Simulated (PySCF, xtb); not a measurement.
C₅H₇F, SMILES [C@H]1([C@@H](C=C1)C)F.

GFN2-xTB (xtb 6.7.1) at its own geometry gives an orbital gap of 5.07 eV and a dipole moment of 2.20 D.

Geometry: B3LYP-D3(BJ)/def2-SVP. The structure was generated by enumeration; whether it is a known compound was not checked.

**Question.** What does PBE/def2-TZVP (PySCF) give? (The exact figures need the calculation; the answer reports its results.)

**Answer.** gap 5.31 eV (levels -6.55 and -1.24 eV), dipole 1.71 D.
